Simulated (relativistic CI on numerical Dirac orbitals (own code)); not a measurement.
# What each ingredient does to the levels of Ra81+

Base calculation: Dirac-Coulomb-Breit CI, orbitals from a KLI potential per configuration, model QED, unscaled Slater integrals.

CI space (outside the closed core 1s2): 2s2 2p3, 2s 2p4, 2p5, 2s2 2p2 3s, 2p4 3s, 2s2 2p2 3p, 2p4 3p, 2s2 2p2 3d, 2p4 3d, 2s 2p3 3s, 2s 2p3 3p, 2s 2p3 3d, 2s2 2p2 4s, 2s2 2p2 4p, 2s2 2p2 4d, 2s2 2p2 4f, 2s2 2p 3s2, 2s2 2p 3s 3p, 2s2 2p 3s 3d, 2s2 2p2 5s, 2s2 2p 3p2, 2s2 2p2 5p, 2s 2p3 4s, 2s2 2p2 5d, 2s2 2p2 5f, 2s2 2p2 5g, 2s 2p3 4p, 2s2 2p 3p 3d, 2s 2p3 4d, 2s 2p3 4f, 2s 2p2 3s2, 2s2 2p 3d2, 2s 2p2 3s 3p, 2s 2p2 3s 3d, 2s 2p2 3p2, 2s 2p2 3p 3d. Levels of other configurations are missing.

Variants: (1) valence Slater integrals scaled by 0.9. Shifts of the energy above 2s2 2p3 2P°_3/2, in eV, for the lowest level and the first level of each name with at least 55 % of one term (blank where a level changes its place among those of its configuration and J or its character, or is not in the variant):

```tsv
Level	Base	Δ(1)
2s2 2p3 2P°_3/2	0.0	0.0
2s2 2p3 4S°_3/2	3170.5	+4.6
2s2 2p3 2D°_5/2	3192.6	+0.7
2s2 2p3 2P°_1/2	3264.6	-4.1
2s 2p4 4P_5/2	3634.8	+6.7
2s 2p4 2S_1/2	3772.5	-5.1
2s 2p4 4P_3/2	6844.0	+8.7
2s 2p4 2D_5/2	6888.0	+2.5
2s 2p4 2P_1/2	6979.9	-4.5
2s 2p4 2D_3/2	6984.9	-6.2
2p5 2P°_3/2	7497.8	-0.6
2p5 2P°_1/2	10709.0	+0.6
2s2 2p2 3s 4P_3/2	15592.5	+3.9
2s2 2p2 3s 2P_1/2	15605.6	+2.5
```

At this charge energies of transitions that change n are usually good to better than 1 %, and those within a shell (Δn = 0) to a few per cent.

Ionisation energy from the two ground configurations alone: base 24155.8 eV. The NIST ASD value (theoretical) is 24160 eV.

LS names give the leading component of a level, which can be under half, so a name can repeat, a term be missing and a line seem to break the LS rules.

Cost: of two timed runs behind this, the shorter took 2.9 s of wall time and the longer 3.6 s, on one thread (processor not recorded).
